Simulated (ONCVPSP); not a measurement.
# Plane-wave convergence, ONCV potential for antimony (Sb)

```
Element                 : Sb
Generator               : ONCVPSP 4.0.1
Type                    : optimised norm-conserving Vanderbilt (ONCV)
Functional              : LDA (Perdew-Wang 92)
Relativity              : non-relativistic
Frozen core             : [Ar] 3d10
Valence charge          : 23
Reference configuration : 4s2 4p6 4d10 5s2 5p3
Partial waves           : 4s+5s: rc 1.35 bohr, ncon 4, nbas 7, qcut 6.9 1/bohr, 2 projectors; 4p+5p: rc 1.55 bohr, ncon 5, nbas 10, qcut 7.8 1/bohr, 2 projectors; 4d: rc 1.50 bohr, ncon 4, nbas 9, qcut 11.6 1/bohr, 3 projectors, debl 1.2 Ha
Local potential         : polynomial inside 0.85 bohr (lpopt 5, dvloc0 1 Ha)
Core correction         : polynomial model core, fcfact 0.5
```

In the d channel the program set the typed energies aside and used -1.297, 0.250, 1.450 Ha.

For each optimised wave give the share of its norm inside rc, the residual kinetic energy above qcut (Ha) and the cutoffs (Ha) for errors of 10, 1, 0.1 and 0.01 mHa per electron.

| wave | norm inside rc | residual KE | 10 mHa | 1 mHa | 0.1 mHa | 0.01 mHa |
| --- | --- | --- | --- | --- | --- | --- |
| 4s | 0.958 | 9.4e-04 | 16.3 | 23.8 | 64.2 | 91.6 |
| 5s | 0.085 | 1.2e-03 | 15.1 | 24.5 | 73.0 | 92.0 |
| 4p | 0.973 | 1.7e-05 | 19.7 | 24.3 | 27.8 | 32.0 |
| 5p | 0.071 | 4.1e-06 | 15.3 | 20.6 | 24.9 | 28.6 |
| 4d | 0.876 | 3.5e-08 | 35.5 | 43.9 | 50.9 | 56.5 |
| d projector 2 | 0.037 | 7.5e-09 | 26.0 | 36.4 | 45.1 | 52.2 |
| d projector 3 | 0.061 | 3.4e-08 | 30.1 | 40.1 | 48.5 | 55.5 |

The occupied waves need 44 Ha and 73 Ha for 1 and 0.1 mHa. Note: no bound ghost flagged; GHOST(+) flagged for s at 118.1 eV.

Run time: the ONCVPSP run behind this needed 7.8 s of wall time on one thread (processor not recorded).
